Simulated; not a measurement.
Results of a calculation; reference values are marked as such.
U44+, configuration [Kr] 4d10 4f2 (the NIST ground configuration). Code: a radial shooting solver on a logarithmic mesh with Libxc functionals. Model: scalar-relativistic Kohn-Sham, BLYP, spin-polarised, spherical densities, finite nucleus; open shells are filled with parallel spins first (spin-orbit coupling, left out, can overturn this in heavy ions); Fermi nuclear charge, rms radius 5.8571 fm.

Normalised radial functions P(r) = r R(r), r in bohr:

```
   r/bohr * 4p up, o 4f up, + 4f down (the largest magnitude, 2.1, reaches the edge; | marks zero, & curves that meet)
 0.001816                             &
 0.002048                             &
 0.002309                             &*
 0.002603                             &*
 0.002935                             &*
 0.003309                             &*
 0.003731                             &*
 0.004207                             &*
 0.004743                             & *
 0.005348                             & *
 0.006029                             &  *
 0.006798                             &  *
 0.007665                             &   *
 0.008642                             &   *
 0.009744                             &    *
  0.01099                             &     *
  0.01239                             &     *
  0.01397                             &      *
  0.01575                             &       *
  0.01775                             &        *
  0.02002                             &         *
  0.02257                             &          *
  0.02525                             &           *
  0.02846                             &           *
  0.03209                             &           *
  0.03618                             |&         *
   0.0408                             |&        *
    0.046                             |&     *
  0.05186                             | &  *
  0.05848                             |*&
  0.06593                          *  |  &
  0.07434                      *      |   &
  0.08382                  *          |     &
   0.0945              *              |      &
   0.1066             *               |        &
   0.1201             *               |           &
   0.1355               *             |             +o
   0.1527                    *        |                &
   0.1722                           * |                   &
   0.1942                             |     *                &
   0.2189                             |             *         &
   0.2468                             |                    *   &
   0.2783                             |                        &*
   0.3138                             |                       &  *
   0.3538                             |                    &   *
   0.3989                             |                 &   *
   0.4497                             |             & *
   0.5071                             |         &*
   0.5717                             |      &
   0.6446                             |   &
   0.7268                             | &
   0.8195                             |&
   0.9239                             &
    1.042                             &
```

4p up: eigenvalue -2769.4 eV, 2 radial nodes at r = 0.0603, 0.177 bohr, <r> = 0.321 bohr, 90 % of the charge inside 0.459 bohr. 4f up: eigenvalue -2098.6 eV, 0 radial nodes, <r> = 0.300 bohr, 90 % of the charge inside 0.447 bohr. 4f down (empty): eigenvalue -2093.0 eV, 0 radial nodes, <r> = 0.300 bohr, 90 % of the charge inside 0.448 bohr.

The calculation behind this took 0.22 s on one thread (processor not recorded).
